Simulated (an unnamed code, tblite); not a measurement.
Removing and adding an electron: fac-V(H2O)3(CN)3 (C3H6N3O3V). The state is a triplet with charge 0. Geometry: PBE-D4/def2-SVP. The unnamed code, gas phase; energy differences of separate SCF runs; the oxidised species was run as a doublet alone; the reduced species was run as a quartet alone.

Cartesian coordinates in Å:
```
V 0.0843 -0.1204 -0.1904
O 0.5607 1.9218 0.3625
H 0.3342 2.4595 -0.4269
H 1.5415 1.9458 0.4021
C -0.5910 -2.0384 -0.3813
N -1.1059 -3.0982 -0.2811
O -1.9940 0.3229 0.2426
H -2.4462 -0.5483 0.2434
H -2.3258 0.7704 -0.5660
C 2.1138 -0.3380 -0.2589
N 3.2836 -0.3336 -0.0856
O 0.3279 -0.6661 1.8943
H 1.2973 -0.7479 2.0252
H -0.0055 -1.5880 1.9501
C -0.3519 0.7040 -2.0073
N -0.7228 1.3542 -2.9228
```

The xTB rows come from tblite. HOMO above LUMO, or a gap near zero within one spin, warns that the state may not be the lowest or that an electron is smeared out.

```tsv
level	−HOMO (eV)	vertical IE (eV)	−LUMO (eV)	vertical EA (eV)	HOMO–LUMO gap (eV)	IE − EA (eV)	remarks
GFN1-xTB	–	13.20	–	7.14	–	6.06	–
GFN2-xTB	–	13.02	–	6.45	–	6.57	–
PBE-D4/def2-TZVP	6.07	8.98	5.55	2.66	0.52	6.31	HOMO above zero (-1 quartet), gap within one spin near zero (+1 doublet)
r2SCAN-D4/def2-TZVP	6.68	9.37	5.48	2.82	1.20	6.55	–
PBE0-D4/def2-TZVP	8.38	9.90	4.26	2.86	4.12	7.04	–
```

Relaxing the reduced species (PBE-D4/def2-SVP) changes its energy by -0.28 eV at PBE-D4/def2-TZVP, so the adiabatic electron affinity to this nearest minimum is 2.95 eV. At PBE0-D4/def2-TZVP it is 3.09 eV.     A HOMO above zero means that the electron is unbound at that level or that self-interaction error raises the level; the energy of removing that electron tells which. HOMO and LUMO are the levels of the spin that leaves or enters (xTB has no such levels and no spin-polarisation term). Other spin states of the ions may lie lower, which would lower the ionisation energy or raise the affinity. Raw xTB energy differences between charge states are shifted by several eV; the methods need an empirical correction for them. Sets without diffuse functions give affinities that are too small.

Wall times with 16 atoms in the input: PBE-D4/def2-TZVP single point in the unnamed code (4 runs), 5.5 to 15 s each on 4 threads; r2SCAN-D4/def2-TZVP single point in the unnamed code (3 runs), 12 to 31 s each on 4 threads; PBE0-D4/def2-TZVP single point in the unnamed code (3 runs), 16 to 44 s each on 4 threads. They ran on Intel Xeon 6975P-C. The hosts were shared, and the unnamed code was a development build.
